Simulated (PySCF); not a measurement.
NbO (SMILES [O]=[Nb]), quartet, geometry from GFN2-xTB (such geometries of metal compounds can be far from the true shape) (core potentials on Nb). From the default starting guess, the SCF converges here on a state above the lowest quartet, and all values asked for belong to that higher state.

PySCF was given this input:
```python
from pyscf import gto, scf, dft

mol = gto.Mole()
mol.atom = '''
    Nb   -0.00000000   -0.00000000   -0.28078053
    O     0.00000000    0.00000000    1.43900022
'''
mol.basis = 'def2-tzvp'
mol.ecp = {'Nb': 'def2-tzvp'}
mol.spin = 3
mol.verbose = 4
mol.build()

mf = dft.UKS(mol)
mf.xc = 'camb3lyp'
mf = mf.density_fit(auxbasis='def2-universal-jkfit')
mf.kernel()
```

Task: Estimate the HOMO energy that DF-CAMB3LYP/def2-TZVP in PySCF returns for this input.

Result: -4.60 eV

Task: What is the computed dipole moment (DF-CAMB3LYP/def2-TZVP)?

Result: 4.82 D

Task: Give the nuclear repulsion energy at the level DF-CAMB3LYP/def2-TZVP.

Result: 32.0008 Eh

Task: Predict the Mulliken (on the basis functions themselves) charges in atom order from DF-CAMB3LYP/def2-TZVP.

Result: Nb1 0.63, O2 -0.63

Task: What is the computed total energy (DF-CAMB3LYP/def2-TZVP)?

Result: -132.0596 Eh

Task: What is the computed number of basis functions (DF-CAMB3LYP/def2-TZVP)?

Result: 71

These values aren't those of the ground state: the SCF passed through a lower energy (-132.0611 Eh at cycle 9) before it converged on this higher state.
